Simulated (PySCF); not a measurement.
Bonds: W1-As2, W1-As6, W1-C10, W1-C12, W1-C14, W1-C16, C10-O11, C12-O13, C14-O15, C16-O17. As2 carries H3, H4, H5; As6 carries H7, H8, H9.

Geometry: PBE0-D3(BJ)/def2-SVP; GIAO absolute shieldings from PySCF 2.14.0 with density-fitted response routines, gas phase, scalar relativity only through the core potential, averaged over equivalent atoms.

At wB97X-D/pcSseg-1 (def2-TZVP on W) (288 basis functions):
```csv
atoms,σ (ppm)
As2/As6,1603.5
H3/H4/H5/H7/H8/H9,27.05
C10/C12/C14/C16,-34.6
O11/O13/O15/O17,-74.5
```

Predict the values at PBE0/pcSseg-1 (def2-TZVP on W) on the same geometry.

## Answers


```json
{"atoms": "As2/As6", "σ at PBE0/pcSseg-1 (def2-TZVP on W)": "1614.5", "change": "+11.0"}
{"atoms": "H3/H4/H5/H7/H8/H9", "σ at PBE0/pcSseg-1 (def2-TZVP on W)": "26.76", "change": "-0.29"}
{"atoms": "C10/C12/C14/C16", "σ at PBE0/pcSseg-1 (def2-TZVP on W)": "-32.7", "change": "+1.9"}
{"atoms": "O11/O13/O15/O17", "σ at PBE0/pcSseg-1 (def2-TZVP on W)": "-72.9", "change": "+1.6"}
```

The largest change is at As2/As6 (arsenic bonded to W, 3 H). Cost: 288 basis functions.

W is described by an effective core potential, so it has no shielding of its own here; spin–orbit effects on the atoms bonded to it, which can be large, are absent, and the values of these neighbours are rough. Relativistic effects, spin–orbit coupling among them, are left out; they matter for As and for the light atoms bonded to it.

Wall-clock times with 17 atoms in the input: wB97X-D/pcSseg-1 W:def2-TZVP NMR shielding, 58 s; PBE0/pcSseg-1 W:def2-TZVP NMR shielding, 63 s. They ran on 2 threads of Intel Xeon 6975P-C. This isn't a like-for-like benchmark. The hosts were shared, so the times are rough.
